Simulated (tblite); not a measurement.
Species: C5H5P2 (charge -1).
Numbering: `[CH2:1]=[CH:2][c:3]1[p:4][cH:5][cH:6][p-:7]1` (hydrogens: H8, H9 on C1; H10 on C2; H11 on C5; H12 on C6)

Structure optimised with GFN2-xTB, isolated species.

**Question.** List the bond lengths, angles and torsions at this level.

**Answer.** 
```
  bond  length (Å)     order
 C1=C2       1.334    double
 C2–C3       1.436    single
 C3–P4       1.756  aromatic
 P4–C5       1.736  aromatic
 C5–C6       1.373  aromatic
 C6–P7       1.737  aromatic
 C3–P7       1.756  aromatic
 C1–H8       1.079    single
 C1–H9       1.080    single
C2–H10       1.088    single
C5–H11       1.085    single
C6–H12       1.085    single
```

Orders are formal, as drawn. A selection of angles:
```
    angle  degrees
 C2–C1–H8    120.5
 C2–C1–H9    122.3
 H8–C1–H9    117.1
 C1–C2–C3    126.3
C1–C2–H10    119.1
C3–C2–H10    114.6
 C2–C3–P4    119.3
 C2–C3–P7    123.9
 P4–C3–P7    116.8
 C3–P4–C5     94.0
 P4–C5–C6    117.5
P4–C5–H11    120.4
C6–C5–H11    122.1
 C5–C6–P7    118.1
C5–C6–H12    121.8
P7–C6–H12    120.1
 C3–P7–C6     93.7
```

Torsions: C1–C2–C3–P4 180° (antiperiplanar).

C1 (terminal =CH2 carbon) is planar (angles 122.3°, 120.5° and 117.1°, sum 360.0°, 0.00 Å off the plane of its three neighbours). The 7 heavy atoms lie in one plane (0.000 Å rms). P4 (phosphorus bonded to 2 C) is bent (angle 94.0°). C5 (aromatic CH carbon) is planar (angles 122.1°, 120.4° and 117.5°, sum 360.0°, 0.00 Å off the plane of its three neighbours). Of the pairs four or more bonds apart, P7···H8 is among the closest relative to their van der Waals radii: 2.85 Å, 95 % of the sum of Bondi's values. C6 (aromatic CH carbon) is planar (angles 121.8°, 120.1° and 118.1°, sum 360.0°, 0.00 Å off the plane of its three neighbours). The 3 C–C bonds span 1.334 Å (C1=C2, drawn double) to 1.436 Å (C2–C3, drawn single), a spread of 0.102 Å.

Point group: Cs (tolerance 0.08 Å). Its GFN2-xTB frequencies are all real (lowest 87 cm⁻¹).

One conformer stands for the species.

These are computed values.

Wall times with 12 atoms in the input: GFN2-xTB geometry optimisation, 0.15 s; GFN2-xTB harmonic vibrations run, 0.28 s. They ran on one thread of Arm Neoverse V2. This isn't a like-for-like benchmark. The hosts were shared with other jobs.
